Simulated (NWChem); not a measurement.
|  | SMILES | formula | geometry optimised at |
|---|---|---|---|
| A | I[Te]O | HTeOI | PBE0/def2-SVP |
| B | [NH2][Cd][SeH] | CdNH3Se | PBE0/def2-SVP |
| C | O[Se]I | HSeOI | PBE0/def2-SVP |
| D | [Zn]([I])[OH] | ZnHOI | PBE0/def2-SVP |

Question: Rank by static isotropic polarisability, lowest first, as NWChem gives it at B3LYP/def2-SVPD; def2 core potentials past Kr. Flexible species stand in one conformer each, which need not be the lowest.

Answer: D (64.2 bohr³), C (72.0 bohr³), B (74.1 bohr³), A (84.6 bohr³)
